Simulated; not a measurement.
Reactions of C₃H₈OS, SMILES `CCC(O)S`.

Computed with an electronic-structure code on PBE0-D4/def2-TZVP structures; ΔE is electronic, products minus reactants. CCSD(T)/CBS is the MP2 limit (def2-TZVPP, def2-QZVPP) plus CCSD(T) − MP2 in def2-TZVPP, frozen cores. This one scheme is used for every species. Functionals use def2-TZVPP. B3LYP here is the variant with VWN-RPA as its local correlation; programs differ in this. For Br, Ga, Se outer-core shells are correlated without core-valence functions, which leaves a few kJ/mol of doubt a bond. Scalar relativity is left out up to krypton. One conformer a species, not always the lowest.

```json
{"reaction": "`CCC(O)S` + `C[SeH]` → `CC[Se]C` + `OCS`", "HF/CBS(def2) (kJ/mol)": "20", "B3LYP-D4 (kJ/mol)": "20", "CCSD(T)/CBS(def2) (kJ/mol)": "21"}
{"reaction": "`CCC(O)S` + H₂S → `OC(S)S` + `CC`", "HF/CBS(def2) (kJ/mol)": "27", "B3LYP-D4 (kJ/mol)": "17", "CCSD(T)/CBS(def2) (kJ/mol)": "24"}
{"reaction": "`CCC(O)S` + `[OH][Ga]([OH])[Br]` → `C[O][Ga]([OH])[Br]` + `CC(O)S`", "HF/CBS(def2) (kJ/mol)": "57", "B3LYP-D4 (kJ/mol)": "61", "CCSD(T)/CBS(def2) (kJ/mol)": "69"}
{"reaction": "`CCC(O)S` + `C[SiH](O)F` → `CCO[SiH](C)F` + `OCS`", "HF/CBS(def2) (kJ/mol)": "46", "B3LYP-D4 (kJ/mol)": "56", "CCSD(T)/CBS(def2) (kJ/mol)": "68"}
{"reaction": "`CCC(O)S` + `C#CN` → `C#CNC` + `CC(O)S`", "HF/CBS(def2) (kJ/mol)": "29", "B3LYP-D4 (kJ/mol)": "33", "CCSD(T)/CBS(def2) (kJ/mol)": "38"}
{"reaction": "`CCC(O)S` + H₂ → `CCCO` + H₂S", "HF/CBS(def2) (kJ/mol)": "-86", "B3LYP-D4 (kJ/mol)": "-56", "CCSD(T)/CBS(def2) (kJ/mol)": "-54"}
```

Largest T1 diagnostic: 0.012, for `C#CN`.

Wall-clock times of runs on species here (2 to 15 atoms): PBE0-D4/def2-TZVPP single point (16 runs), 0.05 to 11 s each on 2 to 4 threads, plus one NVIDIA H100 GPU for one of the runs; CCSD(T)/def2-QZVPP single point (4 runs), 0.15 s to 4.8 min each on 2 threads. They ran on various AMD EPYC, Arm Neoverse and Intel Xeon processors (where recorded). Some hosts and some GPUs were shared, so the times are rough. The program was a development build.
